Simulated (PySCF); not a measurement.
Core levels of `CN(C)[SiH2][SeH]`, C₂H₉NSeSi

Numbering as in the mapped SMILES `[CH3:1][N:2]([CH3:3])[SiH2:4][SeH:5]`. Hydrogens are named by the atom that carries them.

Level of theory for the core levels: PBE/pcSseg-1 (x2c-TZVPall-2c with s functions decontracted on Se), gas phase, finite nuclei, structure from GFN2-xTB (PySCF integrals, density fitting). The geometry comes from tight binding; its bonds to heavy atoms can be off by up to a tenth of an ångström.

Spinor energies are not binding energies: they lack relaxation and carry the functional's self-interaction error, while the splittings of deep shells compare well with spectra.

**Question.** List the spinor energies −ε of Se5 between 25 eV and 9 keV with their spin–orbit splittings (2c X2C, spin–orbit coupling included (SNSO)).

**Answer.** 
```
shell  −ε (eV)  splitting (eV)
   2s   1605.3                
2p1/2   1439.8           41.26
2p3/2   1398.6                
   3s   211.99                
3p1/2   155.46            5.84
3p3/2   149.62                
3d3/2    52.29            0.85
3d5/2    51.44
```

Run time: the PySCF run behind this (14 atoms in its input) took 45 s of wall time on one thread of Arm Neoverse V1, with a peak memory of 1.1 GiB. The host was shared, so the time is rough.
